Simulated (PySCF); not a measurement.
Screening by computed properties: pick the candidate that meets the target.

Species are written as SMILES; each is one conformer at its optimised geometry, gas phase, non-relativistic unless stated. Electronic properties by PySCF.

The conformers computed, where there is a choice (atom-mapped SMILES and torsion angles):
- `[cH:1]1[cH:2][cH:3][c:4](-[c:5]2[cH:6][cH:7][o:8][cH:9]2)[cH:10][cH:11]1`: C3–C4–C5–C6 156°
- `[CH:1]1=[CH:2][C@@H:3]2[C:4]([c:5]3[cH:6][cH:7][cH:8][o:9]3)=[CH:10][C@H:11]12`: C3–C4–C5–C6 -1°
- `[CH2:1]=[CH:2][CH2:3]/[C:4]([F:5])=[C:6](\[CH3:7])[C:8]#[N:9]`: C1–C2–C3–C4 -129°, C2–C3–C4–F5 -103°
- `[Cl:1][CH2:2][CH:3]([Cl:4])[Cl:5]`: Cl1–C2–C3–Cl4 -67°
- `[H]/[N:3]=[C:2](\[CH3:1])[CH2:4][CH2:5][CH2:6][C:7]#[N:8]`: C1–C2–C4–C5 -177°, C2–C4–C5–C6 67°, C4–C5–C6–C7 58°

(1) Wanted: HOMO energy between -8 eV and -6.2 eV (PBE0/pcSseg-1) and smallest rotational constant above 0.7 GHz (GFN2-xTB), at GFN2-xTB geometries. Which candidate meets both?
A. `c1ccc(-c2ccoc2)cc1`
B. `ClCC(Cl)Cl`
C. `C1=C[C@@H]2C(c3ccco3)=C[C@H]12`
D. `C=CC/C(F)=C(\C)C#N`

(2) Wanted: HOMO–LUMO gap above 8.8 eV (PBE0/pcSseg-1) and dipole moment below 3 D (PBE0/pcSseg-1), at GFN2-xTB geometries. Which candidate meets both?
A. `C=CC/C(F)=C(\C)C#N` (C7H8FN)
B. `C1=COC(C2=C[C@@H]3C=C[C@H]23)=C1` (C10H8O)
C. `[H]/N=C(\C)CCCC#N` (C6H10N2)
D. `Fc1ccc2c(c1Cl)OCC2` (C8H6ClFO)
E. `P` (PH3)
F. `ClCC(Cl)Cl` (C2H3Cl3)
G. `c1ccc(-c2ccoc2)cc1` (C10H8O)

Answers

(1) D. Computed values:
```
                       species  HOMO energy  smallest rotational constant
                    ClCC(Cl)Cl     -8.81 eV                     1.088 GHz
            C=CC/C(F)=C(\C)C#N     -7.54 eV                     0.819 GHz
            c1ccc(-c2ccoc2)cc1     -6.35 eV                     0.574 GHz
C1=C[C@@H]2C(c3ccco3)=C[C@H]12     -5.96 eV                     0.633 GHz
```

(2) E. Computed values:
| species | HOMO–LUMO gap | dipole moment |
| --- | --- | --- |
| C1=COC(C2=C[C@@H]3C=C[C@H]23)=C1 (C10H8O) | 4.97 eV | 0.69 D |
| c1ccc(-c2ccoc2)cc1 (C10H8O) | 5.66 eV | 0.48 D |
| Fc1ccc2c(c1Cl)OCC2 (C8H6ClFO) | 6.00 eV | 4.45 D |
| C=CC/C(F)=C(\C)C#N (C7H8FN) | 6.27 eV | 5.59 D |
| [H]/N=C(\C)CCCC#N (C6H10N2) | 7.53 eV | 3.98 D |
| ClCC(Cl)Cl (C2H3Cl3) | 8.56 eV | 1.45 D |
| P (PH3) | 8.99 eV | 1.03 D |

Cost: 7 timed runs behind this (PBE0/pcSseg-1 NMR shielding; inputs of 4 to 19 atoms) took 1.1 to 72 s of wall time each (median 44 s), on one thread of various AMD EPYC and Intel Xeon processors (where recorded). Some hosts were shared with other jobs.
